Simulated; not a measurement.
Reactions of C$_{2}$H$_{4}$ClFSi, SMILES `C=C(F)[SiH2]Cl`.

Isolated molecules relaxed with PBE0-D4/def2-TZVP; ΔE leaves out vibrations. CBS: MP2 limit from def2 TZ/QZ plus the TZ coupled-cluster correction, frozen cores. This one scheme is used for every species. Functionals use def2-TZVPP. For Br outer-core shells are correlated without core-valence functions, which leaves a few kJ/mol of doubt a bond. Scalar relativity is left out up to krypton. Each species was taken in one conformer, which may not be the lowest.

```tsv
reaction	CCSD(T)/CBS(def2) (eV)
`C=C(F)[SiH2]Cl` + `[CH3][AlH][Br]` → `[CH3][AlH][SiH2]Cl` + `C=C(F)Br`	2.39
`C=C(F)[SiH2]Cl` + H₂ → `C=C[SiH2]Cl` + H–F	-1.11
`C=C(F)[SiH2]Cl` → `F/C(Cl)=C\[SiH3]`	1.51
`C=C(F)[SiH2]Cl` + `C=CN[SiH2]C` → `C[SiH2]N[SiH2]Cl` + `C=CC(=C)F`	-1.25
`C=C(F)[SiH2]Cl` + `PBS` → `P[SiH2]Cl` + `C=C(F)BS`	?
`C=C(F)[SiH2]Cl` + `C=C=N` → `C=C=N[SiH2]Cl` + `C=CF`	-0.78
`C=C(F)[SiH2]Cl` + `O[SiH](O)CCl` → `O[SiH](O)C[SiH2]Cl` + `C=C(F)Cl`	-0.40
`C=C(F)[SiH2]Cl` + `CCN` → `CCN[SiH2]Cl` + `C=CF`	?
`C=C(F)[SiH2]Cl` → `F[Si@H]1C[C@@H]1Cl`	?
`C=C(F)[SiH2]Cl` + `SS[SiH2]Cl` → `Cl[SiH2]S[SiH2]Cl` + `C=C(F)S`	-0.67
```

Fill in the missing values. (Best estimate.)

Computed: `C=C(F)[SiH2]Cl` + `PBS` → `P[SiH2]Cl` + `C=C(F)BS`: -0.30 eV; `C=C(F)[SiH2]Cl` + `CCN` → `CCN[SiH2]Cl` + `C=CF`: -0.76 eV; `C=C(F)[SiH2]Cl` → `F[Si@H]1C[C@@H]1Cl`: -0.04 eV.

Largest T1 diagnostic: 0.016, for `PBS`.

Wall-clock times of runs on species here (2 to 14 atoms): PBE0-D4/def2-TZVPP single point (26 runs), 0.05 to 9.6 s each on 2 to 4 threads, plus one NVIDIA H100 GPU for 2 of the runs; PBE0-D4/def2-TZVP vibrational analysis (17 runs), 0.15 s to 5.8 min each on 2 to 4 threads. They ran on various AMD EPYC, Arm Neoverse and Intel Xeon processors (where recorded). Some hosts and some GPUs were shared, so the times are rough. The program was a development build.
